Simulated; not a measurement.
Ho V, configuration [Xe] 4f8 5d1 (not the ground configuration). Calculated with a radial shooting solver on a logarithmic mesh with Libxc functionals: scalar-relativistic Kohn-Sham, PBEsol, spin-polarised, spherical densities, point nucleus; open shells are filled with parallel spins first (spin-orbit coupling, left out, can overturn this in heavy ions).

Normalised radial functions P(r) = r R(r), r in bohr:

```
   r/bohr * 5p down, o 4f up, + 4f down (the largest magnitude, 1.19, reaches the edge; | marks zero, & curves that meet)
 0.002031                             &
 0.002709                             &
 0.003585                             &
 0.004781                             &
 0.006377                             &*
 0.008437                             &*
  0.01125                             & *
  0.01501                             & *
  0.01986                             &  *
  0.02649                             &   *
  0.03533                             &    *
  0.04674                             &     *
  0.06234                             |&  *
  0.08315                             |&
     0.11                         *   |  &
   0.1467                      *      |     &
   0.1957                      *      |          &
    0.259                             *                &
   0.3454                             |        *             &
   0.4606                             |           *              &
   0.6144                             |  *                      &
   0.8129                  *          |                     &
    1.084        *                    |              &
    1.446        *                    |       o+
    1.913               *             |   &
    2.552                       *     |&
    3.404                            *&
    4.504                             &
    6.007                             &
```

5p down: eigenvalue -72.509 eV, 3 radial nodes at r = 0.0894, 0.261, 0.653 bohr, <r> = 1.38 bohr, 90 % of the charge inside 2.00 bohr. 4f up: eigenvalue -66.192 eV, 0 radial nodes, <r> = 0.710 bohr, 90 % of the charge inside 1.17 bohr. 4f down: eigenvalue -60.645 eV, 0 radial nodes, <r> = 0.725 bohr, 90 % of the charge inside 1.21 bohr.

Run time: the calculation behind this needed 0.44 s of wall time on one thread (processor not recorded).
